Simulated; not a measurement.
Starting geometry of a relaxation: Sn(Me)Cl3, multiplicity 1.

```xyz
8

C     -1.3238    -0.1856     0.0688
Sn     0.8747     0.0912    -0.0265
Cl     1.9546    -1.1647    -1.6571
Cl     1.4470     2.3740    -0.5482
Cl     1.9335    -0.3617     1.9999
H     -1.4978    -1.2196     0.4461
H     -1.7378     0.5718     0.6720
H     -1.6504    -0.1054    -0.9550
```
Charge 0, spin multiplicity 1.

The numbers are results of PBE0/def2-TZVP with def2 ECPs, unrestricted, not measurements.

After 12 energy evaluations the energy has fallen by 4.20 kcal/mol and the intended bonds are there, in a shape that is tetrahedral. The end point (C3v): minimum.

Final geometry:
Distances (Å): C1–Sn2 2.115, C1–H6 1.089, C1–H7 1.089, C1–H8 1.089, Sn2–Cl3 2.311, Sn2–Cl4 2.311, Sn2–Cl5 2.311; angles (°): Sn2–C1–H6 108.5, Sn2–C1–H7 108.5, Sn2–C1–H8 108.5, H6–C1–H7 110.4, H6–C1–H8 110.5, H7–C1–H8 110.4, C1–Sn2–Cl3 112.1, C1–Sn2–Cl4 112.0, C1–Sn2–Cl5 112.0, Cl3–Sn2–Cl4 106.8, Cl3–Sn2–Cl5 106.8, Cl4–Sn2–Cl5 106.8.

No other multiplicity that converged ends lower. At the end point <S²> = 0.00. Spin–orbit coupling is left out, which matters for heavy atoms. Bonds are judged by distance (1.2 times the sum of covalent radii, 1.32 for bridging hydrogen, 1.5 where pieces are held stiffly; atoms across a flat four-ring of two O, N, S or halogen bridges, and doubly bridged s-block atoms, are not joined).
